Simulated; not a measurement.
Polarisabilities and homonuclear dispersion coefficients (atomic units). Level of theory: scalar-relativistic Kohn-Sham, exchange-only LDA, spin-polarised, spherical densities, finite nucleus; open shells are filled with parallel spins first (spin-orbit coupling, left out, can overturn this in heavy ions); Fermi nuclear charge, rms radius of each element as measured or else 0.836 A^(1/3) + 0.57 fm (a radial shooting solver on a logarithmic mesh with Libxc functionals). Response by self-consistent Sternheimer equations with the Hartree and adiabatic exchange-only LDA kernel, the relativistic mass of each level held fixed and spin-orbit coupling left out. For heavy and open-shell atoms this level of theory can miss by tens of per cent. "Uncoupled" leaves out the induced potential. Quadrupole and octupole values are given only where no p, d or f shell is open.

species      configuration  alpha1 (bohr^3)  alpha1, uncoupled  alpha2 (bohr^5)  alpha3 (bohr^7)     C6      C8  recommended alpha1
Se+      [Ar] 3d10 4s2 4p3            14.81              22.73                -                -  92.62       -                   -
Cf           [Rn] 5f10 7s2            132.2              254.6                -                -   1948       -          122 +/- 20
Th+           [Rn] 6d1 7s2            85.97              144.6                -                -   1233       -                   -
No           [Rn] 5f14 7s2            112.6              201.2             2345            58780   1527  156800           110 +/- 6

Recommended values: Schwerdtfeger and Nagle, table of static dipole polarisabilities (2023 update), measured or computed.

Run times: 4 timed runs behind this took 2 to 7 s of wall time each, on one thread (processor not recorded).
